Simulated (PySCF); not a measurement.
# Substituent chemical shifts

Parent skeleton `[NH2:1][SiH:2]([NH2:3])[NH:4][SiH2:5][OH:6]`; one hydrogen on atom 5 is replaced by X. Hydrogens on one atom are averaged.

Computed data (PySCF): coordinates at the GFN2-xTB level, PBE0/pcSseg-1 with gauge-including orbitals. Single conformer, no solvent, relativity neglected, rapidly exchanging positions averaged.

Shifts are taken against calculated references (same method and geometry level): 15N (σref 267.73) against NH3; 29Si (σref 349.16) and 1H (σref 31.72) against TMS; 17O (σref 336.08) against H2O.

Parent (X = H): N1 25.0, Si2 -33.4, N3 25.0, N4 52.1, Si5 -27.0, O6 32.1, H(Si2) 5.26, H(Si5) 5.29 ppm. Effects are Δδ = δ(X) − δ(H), positive for deshielding.

(1) Give Δδ (ppm) for X = allyl, NHCH3, CH3, OCOCH3.

(2) Which position responds most, and to which substituents?

## Answers

(1) 
```tsv
X	SMILES	N1	Si2	N3	N4	Si5	O6	H(Si2)	H(Si5)
allyl	C=CC[Si@H](O)N[SiH](N)N	+14.8	+0.4	+8.4	-7.0	+14.0	+26.5	+0.07	-0.05
NHCH3	CN[Si@@H](O)N[SiH](N)N	-4.7	+0.9	+18.9	+3.6	-6.7	+7.7	-0.29	-0.19
CH3	C[Si@H](O)N[SiH](N)N	-8.5	-2.4	+10.9	+11.6	+9.6	+16.8	-0.14	-0.26
OCOCH3	CC(=O)O[Si@H](O)N[SiH](N)N	+10.5	-0.1	-0.2	+1.0	-13.6	+38.7	-0.26	-0.04
```

(2) O6: from +7.7 ppm with NHCH3 to +38.7 ppm with OCOCH3.

Experimental scales use liquid or dissolved standards, which lie at an offset from isolated NH3 (liquid NH3: subtract about 20 ppm) and H2O (liquid H2O: subtract about 36 ppm).

Run times: 5 timed runs behind this (PBE0/pcSseg-1 NMR shielding; inputs of 15 to 22 atoms) needed 27 to 78 s of wall time each (median 55 s), on one thread of Arm Neoverse V1. The hosts were shared with other jobs.
